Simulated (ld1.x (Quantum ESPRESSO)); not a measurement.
Building the TM potential for V (Z = 23) (PBE, scalar-relativistic).

```json
{
  "Element": "V",
  "Generator": "ld1.x (Quantum ESPRESSO) 7.5",
  "Type": "norm-conserving Troullier–Martins (Kleinman–Bylander form)",
  "Functional": "PBE",
  "Relativity": "scalar-relativistic",
  "Frozen core": "[Ar]",
  "Valence charge": "5",
  "Reference configuration": "3d2 4s0 4p0 (charge +3)",
  "Partial waves": "4s (bound, empty): rc 1.85 bohr; 4p (bound, empty): rc 2.20 bohr; 3d (bound): rc 1.70 bohr",
  "Local potential": "all-electron potential smoothed inside 1.90 bohr (lloc = -1)",
  "Core correction": "none"
}
```

What the tests gave:

```
Cutoffs needed      : 70 Ry and 90 Ry (the cutoffs (Ry, on a coarse ladder) from which the occupation-weighted sum of valence levels, in a spherical-Bessel basis at the reference potential, stays within 10 and 1 mRy of its value at 400 Ry)
Ghost test          : ghost state, extra bound levels that the all-electron valence spectrum of the same l lacks: s at -32.3 eV; a true bound ghost makes a file unfit for plane-wave use (spherical-Bessel basis up to 400 Ry, 20 bohr box)
Configuration tests : 4 of 7 tests not solved or not reliable; not counted: 3d3.5 4s1.5 4p0 (solver errors, printed error -133 eV); 3d3 4s2 4p0 (solver errors, printed error -122 eV); 3d2 4s2 4p0 (solver errors, printed error -67.8 eV); 1 more
```

Generation and tests took about 1.6 s on one core of a shared server CPU.
